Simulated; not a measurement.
One change: `C[SiH](O)[SiH2]O` becomes `O[SiH2][SiH](O)S`.

PBE0-D4/def2-TZVP geometries, multiplicity 1. Each molecule was computed in one conformer, which needn't be the lowest.

```
                                          property  `C[SiH](O)[SiH2]O`
             HOMO–LUMO gap (B3LYP/def2-TZVPP) / eV                6.57
size of the dipole moment (ωB97M-V/def2-TZVPP) / D                1.86
                LUMO energy (PBE0/def2-TZVPP) / eV               -0.60
               LUMO energy (B3LYP/def2-TZVPP) / eV               -0.82
              HOMO–LUMO gap (PBE0/def2-TZVPP) / eV                6.97
             HOMO energy (ωB97M-V/def2-TZVPP) / eV               -9.65
```

What does the change do to each property? (Estimate.)

The calculation gave: 
```tsv
property	`O[SiH2][SiH](O)S`	shift
HOMO–LUMO gap (B3LYP/def2-TZVPP) / eV	6.26	-0.31
size of the dipole moment (ωB97M-V/def2-TZVPP) / D	1.78	-0.08
LUMO energy (PBE0/def2-TZVPP) / eV	-0.73	-0.13
LUMO energy (B3LYP/def2-TZVPP) / eV	-0.94	-0.12
HOMO–LUMO gap (PBE0/def2-TZVPP) / eV	6.69	-0.28
HOMO energy (ωB97M-V/def2-TZVPP) / eV	-9.51	0.14
```

With PBE0 the HOMO rises by 0.15 eV and the LUMO falls by 0.13 eV, so the gap narrows by about 0.28 eV. PBE moves the HOMO by 0.12 eV and ωB97M-V by 0.14 eV. Dipoles are sizes alone; their direction can turn.

B3LYP here is the variant with VWN-RPA as its local correlation; programs differ in this.

Positive LUMOs are unbound, so they and the gaps depend on the basis.

Wall times of runs on species here (11 to 13 atoms): PBE0-D4/def2-TZVPP single point (2 runs), 3.9 to 4.1 s each; wB97M-V/def2-TZVPP single point (2 runs), 14 to 15 s each; PBE0-D4/def2-TZVP relaxation (2 runs), 71 s to 1.7 min each. They ran on 4 threads of Arm Neoverse V1 or Arm Neoverse V2. The hosts were shared, and the program was a development build.
